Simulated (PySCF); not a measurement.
Screening by computed properties: pick the candidate that meets the target.

Species are written as SMILES; each is one conformer at its optimised geometry, gas phase, non-relativistic unless stated. Electronic properties by PySCF.

The conformers computed, where there is a choice (atom-mapped SMILES and torsion angles):
- `[CH3:1][c:2]1[n:3][n:4][s:5][c:6]1[CH:7]1[CH2:8][CH2:9]1`: S5–C6–C7–C8 35°
- `[H]/[N:9]=[CH:8]/[CH2:7][CH2:6][O:5][SiH2:4][C:3]#[C:2][CH3:1]`: C3–Si4–O5–C6 59°, Si4–O5–C6–C7 -171°, O5–C6–C7–C8 67°, C6–C7–C8–N9 128°
- `[CH2:1]=[CH:2][c:3]1[n:4][n:5][s:6][c:7]1[CH2:8][CH3:9]`: C1–C2–C3–N4 -1°, S6–C7–C8–C9 -93°
- `[O:1]=[CH:2][O:3][SiH2:4][CH:5]([SiH3:6])[SiH3:7]`: O1–C2–O3–Si4 -2°, C2–O3–Si4–C5 79°, O3–Si4–C5–Si6 -51°
- `[CH3:1][CH2:2][CH2:3][O:4][SiH2:5]/[CH:6]=[CH:7]/[C:8]#[N:9]`: C1–C2–C3–O4 180°, C2–C3–O4–Si5 180°, C3–O4–Si5–C6 180°, O4–Si5–C6–C7 0°
- `[CH3:1][CH2:2][O:3][C:4](=[O:5])[C@H:6]([CH3:7])[O:8][SiH3:9]`: C1–C2–O3–C4 163°, C2–O3–C4–O5 0°, O3–C4–C6–C7 -75°, C4–C6–O8–Si9 24°

Question: Wanted: HOMO–LUMO gap below 6 eV (PBE0/pcSseg-1) and dipole moment above 4.4 D (PBE0/pcSseg-1), at GFN2-xTB geometries. Which candidate meets both?
A. `CCOC(=O)[C@H](C)O[SiH3]`
B. `CCCO[SiH2]/C=C/C#N`
C. `C=Cc1nnsc1CC`
D. `Cc1nnsc1C1CC1`
E. `[H]/N=C/CCO[SiH2]C#CC`
F. `C(=O)O[SiH2]C([SiH3])[SiH3]`

Answer: D. Computed values:
```
                    species  HOMO–LUMO gap  dipole moment
               C=Cc1nnsc1CC        5.51 eV         4.09 D
              Cc1nnsc1C1CC1        5.85 eV         4.67 D
         CCCO[SiH2]/C=C/C#N        6.44 eV         5.32 D
      [H]/N=C/CCO[SiH2]C#CC        6.94 eV         2.55 D
    CCOC(=O)[C@H](C)O[SiH3]        7.82 eV         3.79 D
C(=O)O[SiH2]C([SiH3])[SiH3]        8.18 eV         1.87 D
```

Run times: 6 timed runs behind this (PBE0/pcSseg-1 NMR shielding; inputs of 17 to 21 atoms) took 30 s to 2 min of wall time each (median 48 s), on one thread of various Arm Neoverse and Intel Xeon processors (where recorded). Some hosts were shared with other jobs.
